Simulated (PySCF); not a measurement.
## Nd(CH3)3: from a saddle point downhill

PySCF 2.14.0, RKS PBE0, Nd lcecp-1-SVP with ECP49, C def2-SVP, H def2-SVP; non-relativistic Hamiltonian with scalar-relativistic core potentials where named; density fitting; no spin-orbit coupling. Relaxed within the symmetry of its start, the geometry (C3h) is

```xyz
13

Nd    0.0000    0.0000    0.0000
C     2.4457   -0.0207    0.0000
H     2.8627    0.5130   -0.8793
H     2.8627    0.5130    0.8793
H     2.9112   -1.0255    0.0000
C    -1.2049    2.1284    0.0000
H    -1.8756    2.2227   -0.8793
H    -1.8756    2.2227    0.8793
H    -0.5675    3.0340    0.0000
C    -1.2407   -2.1077    0.0000
H    -0.9871   -2.7357   -0.8793
H    -0.9871   -2.7357    0.8793
H    -2.3438   -2.0084    0.0000
```

and its lowest harmonic modes are -104, -50, -50, -43, 98, 98 cm⁻¹ (negative: unstable). It was moved along the lowest mode and relaxed again, within the group C3 that the move left.

Where does it end, and how much lower?

In C3, 0.193 eV lower, after 17 steps:
```xyz
13

Nd    0.0000    0.0000   -0.9030
C     2.2312    0.0030    0.0309
H     3.0305    0.2652   -0.6906
H     2.3052    0.7355    0.8580
H     2.4963   -0.9851    0.4549
C    -1.1182    1.9308    0.0309
H    -1.7450    2.4919   -0.6906
H    -1.7896    1.6286    0.8580
H    -0.3950    2.6544    0.4549
C    -1.1130   -1.9338    0.0309
H    -1.2856   -2.7571   -0.6906
H    -0.5156   -2.3641    0.8580
H    -2.1012   -1.6693    0.4549
```

How do the contacts change?


```json
{"contact": "Nd1–C2 (CH3)", "saddle (Å)": "2.446", "end (Å)": "2.419"}
{"contact": "Nd1–C6 (CH3)", "saddle (Å)": "2.446", "end (Å)": "2.419"}
{"contact": "Nd1–C10 (CH3)", "saddle (Å)": "2.446", "end (Å)": "2.419"}
```


Is the end a minimum?

Yes; lowest modes 55, 61, 61, 85, 103, 103 cm⁻¹.

An lcecp potential fixes the number of 4f electrons, so in runs with it no electron can move into or out of that shell.

State: singlet in the valence, with the 4f electrons in the core potential.

Run times: 4 timed runs behind this (inputs of 13 atoms) needed 70 s to 2.8 min of wall time each, on 2 threads of Intel Xeon Platinum 8488C (Sapphire Rapids). The hosts were shared with other jobs, which can slow a run.
